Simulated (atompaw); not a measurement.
# How hard is this Ge PAW (atompaw) potential?

atompaw 4.2.0.5 input, output lines left out:

```
Ge 32
LDA-PW scalarrelativistic loggrid 1500 logderivrange -6 5 276
4 4 3 0 0 0
4 1 0
0 0 0
c
c
c
v
c
c
v
v
2
1.80 1.65 1.60 1.25
y
-1
n
y
-1.15
n
y
-2.25
n
custom rrkj vanderbiltortho sinc
bessel
1.80
1.80
1.75
1.75
0.95
0.95
```

The pseudo-atom Hamiltonian at the reference potential is diagonalised in spherical Bessel functions j_l(qr) that vanish at 20 bohr, with q² up to the cutoff. All-electron valence levels (Ry): 4s -2.1779, 4p -1.4786, 3d -3.6418.

Q: How do the lowest levels (Ry) of each channel move with the cutoff, and are there ghosts?

A:

```csv
cutoff (Ry),s #1,s #2,p #1,d #1,d #2,f #1,f #2,Σ f·Δε (mRy)
8,-2.1742,-0.7037,-1.4779,-0.8030,-0.3415,-0.2821,-0.1620,28395.6
15,-2.1776,-0.7066,-1.4784,-0.9090,-0.3710,-0.2823,-0.1622,27328.3
25,-2.1779,-0.7066,-1.4785,-1.1332,-0.4266,-0.2823,-0.1622,25086.1
35,-2.1779,-0.7066,-1.4786,-1.6192,-0.5106,-0.2823,-0.1622,20226.6
50,-2.1779,-0.7067,-1.4786,-2.6862,-0.6059,-0.2823,-0.1622,9555.9
70,-2.1780,-0.7067,-1.4786,-3.3961,-0.6445,-0.2823,-0.1622,2456.9
100,-2.1780,-0.7067,-1.4786,-3.6267,-0.6559,-0.2823,-0.1622,151.6
140,-2.1780,-0.7067,-1.4786,-3.6399,-0.6568,-0.2823,-0.1622,19.6
180,-2.1780,-0.7067,-1.4786,-3.6413,-0.6568,-0.2823,-0.1622,5.4
260,-2.1780,-0.7067,-1.4786,-3.6417,-0.6569,-0.2823,-0.1622,1.3
400,-2.1780,-0.7067,-1.4786,-3.6418,-0.6569,-0.2823,-0.1622,0.0
```

Result: no extra level below or beside the all-electron valence levels (s, p, d, f tested); 10 mRy is reached at 180 Ry and 1 mRy at 300 Ry.

The atompaw run behind this needed 5.6 s (wall time) on one thread (processor not recorded).
